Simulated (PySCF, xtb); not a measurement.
Ga(F)2(OMe) (CH3F2GaO), SMILES C[O][Ga]([F])[F].

GFN2-xTB (xtb) at its own geometry gives an orbital gap of 3.02 eV and a dipole moment of 3.47 D.

Geometry: r2SCAN-D4/def2-SVP. The structure was generated by enumeration; whether it is a known compound was not checked. Other conformers were not sampled.

Problem. What does ωB97X/def2-TZVP (PySCF) give? (An estimate is asked for; the answer gives what the named calculation found.)

Solution. gap 11.58 eV (levels -11.21 and 0.37 eV), dipole 2.18 D.
